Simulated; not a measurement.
Species: H2AlOS, SMILES `[OH][Al-][SH]` (charge -1, multiplicity 3).

Problem. Give a relaxed geometry from PBE0-D3(BJ)/def2-TZVPD.

Solution. This is not unique; one that fits is the end point of this relaxation (other conformers can exist; outside a Z-matrix the atoms follow the SMILES, hydrogens last).
Z-matrix (Å, degrees):
```
Al
O 1 1.7705
H 2 0.9574 1 111.21
S 1 2.2856 2 120.64 3 -98.66
H 4 1.3476 1 101.32 2 82.89
```
